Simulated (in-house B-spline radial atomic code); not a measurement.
Radial electron density of Es⁷⁺, [Rn] 5f6. Computed with an all-electron radial atomic-structure program (B-spline basis): Dirac-Kohn-Sham B3LYP, spherical fractional occupations, Fermi nucleus of rms radius 5.85048 fm.

Caution: exact exchange at fractional occupations of open shells leaves self-interaction of up to several eV.

Columns: r (bohr), 4πr²n(r) (electrons per bohr), bar.

```
0.000202    3.926 #
0.000251     5.43 #
0.000311    7.401 ##
0.000386    10.02 ##
0.000479    13.45 ###
0.000594    17.89 ####
0.000737    23.63 #####
0.000915    30.95 #######
 0.00113    39.89 #########
 0.00141    51.43 ############
 0.00175    64.97 ###############
 0.00217    80.63 ##################
 0.00269    98.01 ######################
 0.00334    116.4 ##########################
 0.00414    133.9 ##############################
 0.00514    148.7 ##################################
 0.00638    158.3 ####################################
 0.00791    160.7 ####################################
 0.00981    156.1 ###################################
  0.0122      147 #################################
  0.0151      140 ################################
  0.0187    142.1 ################################
  0.0233    157.5 ####################################
  0.0289    179.9 #########################################
  0.0358    194.6 ############################################
  0.0444    188.9 ###########################################
  0.0551    168.5 ######################################
  0.0684    159.2 ####################################
  0.0849      176 ########################################
   0.105    192.8 ############################################
   0.131    172.6 #######################################
   0.162    133.7 ##############################
   0.201    126.5 #############################
    0.25    143.3 ################################
    0.31    126.5 #############################
   0.384    80.56 ##################
   0.477    53.73 ############
   0.592    49.03 ###########
   0.734    40.36 #########
   0.911    27.26 ######
    1.13    18.15 ####
     1.4    11.35 ###
    1.74    5.185 #
    2.16    1.482 
    2.68   0.2376 
    3.32  0.01901 
    4.12 0.0005921 
    5.12 6.217e-06
```

On this grid the curve has 4 maxima, near 0.00791, 0.0358, 0.105, 0.25 bohr.

The 6p1/2 radial function P(r) = rR(r), positive near the nucleus, with its small component Q(r) (sign convention: Q ≈ (P' + κP/r)/2c):

| r (bohr) | P | Q |
| --- | --- | --- |
| 0.000202 | 0.004592 | 0.01222 |
| 0.000311 | 0.007005 | 0.01662 |
| 0.000479 | 0.01024 | 0.02232 |
| 0.000737 | 0.01476 | 0.02961 |
| 0.00113 | 0.02126 | 0.03867 |
| 0.00175 | 0.03128 | 0.04987 |
| 0.00269 | 0.04644 | 0.06224 |
| 0.00414 | 0.06986 | 0.07437 |
| 0.00638 | 0.105 | 0.08265 |
| 0.00981 | 0.1522 | 0.08096 |
| 0.0151 | 0.2015 | 0.06187 |
| 0.0233 | 0.215 | 0.02186 |
| 0.0358 | 0.1226 | -0.02577 |
| 0.0551 | -0.111 | -0.04716 |
| 0.0849 | -0.2993 | -0.0151 |
| 0.131 | -0.05237 | 0.0301 |
| 0.201 | 0.3993 | 0.01519 |
| 0.31 | 0.03544 | -0.02221 |
| 0.477 | -0.6043 | -0.0055 |
| 0.734 | 0.1541 | 0.01548 |
| 1.13 | 1.058 | 0.005097 |
| 1.74 | 0.6685 | -0.002107 |
| 2.68 | 0.1176 | -0.0007494 |
| 4.12 | 0.003993 | -3.305e-05 |

Run time: the calculation behind this needed 2.1 s on one thread (processor not recorded).
